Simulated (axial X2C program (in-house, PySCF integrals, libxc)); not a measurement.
Which molecule has these constants?

Calculated with an in-house relativistic program for diatomic molecules, spin-free (one-electron X2C) or two-component (2c: spin–orbit coupling with atomic mean-field Coulomb and Gaunt terms, which also bring small scalar terms), in Dyall basis sets with cores contracted in-house; open shells are unrestricted.

A two-component CCSD(T) calculation in a Dyall 3-zeta basis gave Re = 2.850 Å, ωe = 226.0 cm⁻¹, De = 2.22 eV, Ω = 0.

Task: Which molecule is it?
A. HAt
B. LiAt
C. RbAt
D. NaAt

Result: D. The others have RbAt 3.296 Å and 118.1 cm⁻¹ (Ω = 0); LiAt 2.525 Å and 440.3 cm⁻¹ (Ω = 0); HAt 1.732 Å and 1980.9 cm⁻¹ (Ω = 0).

Frozen shells (counts by l): NaAt At 5s4p3d1f, Na 2s1p, 8 electrons correlated; RbAt At 5s4p2d1f, Rb 3s2p1d, 26 electrons correlated; LiAt At 5s4p3d1f, Li 1s, 8 electrons correlated; HAt At 5s4p3d1f, H none, 8 electrons correlated. Coupled cluster in natural virtuals with an MP2 remainder. Where the outer core of a metal is frozen, bonds come out longer and ionisation energies lower.

Each entry is the lowest single determinant of a limited PBE0 search at one distance. De goes to single-determinant-based atoms at the same level (for ions the charge split of lowest energy) and is withheld (n/a) where an atom does not fit its ground term or J level. Main or longest-lived isotopes.

Timing: 4 timed runs behind this (inputs of 2 atoms) took 10 s to 3.8 min of wall time each, on 1 to 2 threads of various Arm Neoverse processors. The hosts were shared, so the times are rough.
